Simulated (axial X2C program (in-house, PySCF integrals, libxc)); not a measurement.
What spin–orbit coupling does to McCl

Computed with an in-house relativistic program for diatomic molecules. Spin-free means the one-electron spin-free X2C Hamiltonian; two-component (2c) means X2C with spin–orbit coupling and atomic mean-field two-electron Coulomb and Gaunt terms, so the difference of the two also holds small scalar two-electron terms. Basis: Mc dyall-cv3z [14s16p11d8f1g], Cl dyall-av3z [9s8p3d2f] (cores contracted in-house); Gaussian nuclei, density fitting, unrestricted open shells. Masses: Mc 290 u (mass number), Cl 34.969 u.

Spin-free state: M_S = 1, Λ = 0 (beyond evenly filled blocks: π+α, π-α); fragments Mc + Cl.

```json
{"level": "PBE0", "Re (Å)": "2.552", "ωe (cm⁻¹)": "313.0", "De (eV)": "3.053", "μ (D)": "-4.11"}
{"level": "TPSSh", "Re (Å)": "2.565", "ωe (cm⁻¹)": "307.9", "De (eV)": "3.150", "μ (D)": "-4.06"}
```

Dipoles are positive if Cl is the positive end.

Two-component determinant lowest at the distance of the search:

Ω = 0 (closed shell); fragments Mc + Cl.

| level | Re (Å) | ωe (cm⁻¹) | De (eV) | μ (D) |
| --- | --- | --- | --- | --- |
| PBE0 | 2.750 | 235.2 | 3.551 | -7.40 |
| TPSSh | 2.762 | 233.1 | 3.653 | -7.29 |

**Question.** From the two tables, how do the constants change at the PBE0 level (2c against spin-free)?

**Answer.** At the PBE0 level Re increases by 0.198 Å and ωe drops by 77.8 cm⁻¹; De is not compared, since the atomic limits differ or miss part of their spin–orbit lowering.

One determinant describes the state; a PBE0 search over occupations chose it and may have missed a lower one. The closed shell is kept restricted, so the energy runs too high when the bond is stretched far. Dissociation energies refer to the lowest single-determinant-based atoms at the same level and basis. The 2c atoms are single determinants rather than J levels; their spin–orbit lowering is only partly caught, and De is too large by that part. This holds for PBE0, TPSSh. Other states lie close and PBE0, whose exact exchange favours high spin, may order them wrongly; the determinant shown need not be the ground state. The nearest other spin-free determinant of the search, M_S = 0, Λ = 2, lies 0.75 eV up at the distance of the search. Without a current term, density functionals place determinants with orbital angular momentum somewhat too high. The 2c closed shell (π1/2)² is the Ω = 0⁺ component of the spin-free π² triplet, mixed with the ¹Σ⁺ state; no single spin-free determinant represents it.

Time and hardware: 4 timed runs behind this (inputs of 2 atoms) took 8.7 to 18 s of wall time each, on one thread of Intel Xeon at 2.3 GHz. The hosts were shared with other jobs, which can slow a run.
